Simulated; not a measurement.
The same group exchange along the group Al, Ga, In.

Computed with an electronic-structure code on PBE0-D4/def2-TZVP structures; ΔE is electronic, products minus reactants. CCSD(T)/CBS is the MP2 limit (def2-TZVPP, def2-QZVPP) plus CCSD(T) − MP2 in def2-TZVPP, frozen cores. This one scheme is used for every species. DFT in def2-TZVPP. def2 core potentials past Kr. For Ga, In outer-core shells are correlated without core-valence functions, which leaves a few kJ/mol of doubt a bond. Scalar relativity is left out up to krypton. One conformer a species, not always the lowest.

| reaction | PBE-D4 (kJ/mol) | r2SCAN-D4 (kJ/mol) | HF/CBS(def2) (kJ/mol) |
| --- | --- | --- | --- |
| `[OH][Al]([F])[SH]` + `CC=S` → `[F][AlH][SH]` + `CC(O)=S` | 106 | 116 | 132 |
| `[OH][Ga]([F])[SH]` + `CC=S` → `[F][GaH][SH]` + `CC(O)=S` | 27 | 32 | 51 |
| `[OH][In]([F])[SH]` + `CC=S` → `[F][InH][SH]` + `CC(O)=S` | -4 | -4 | 10 |

Give the CCSD(T)/CBS values in the same order. (Estimate.)

The program gave: 134, 54, 22 kJ/mol.

Largest T1 diagnostic: 0.017, for `CC(O)=S`.

Wall-clock times of runs on species here (5 to 8 atoms): PBE-D4/def2-TZVPP single point (8 runs), 0.95 to 6.5 s each; PBE0-D4/def2-TZVP vibrational analysis (6 runs), 23 s to 2.2 min each. They ran on 2 to 4 threads of AMD EPYC 7R13 or Arm Neoverse V1 (where recorded). Some hosts were shared with other jobs. The program was a development build.
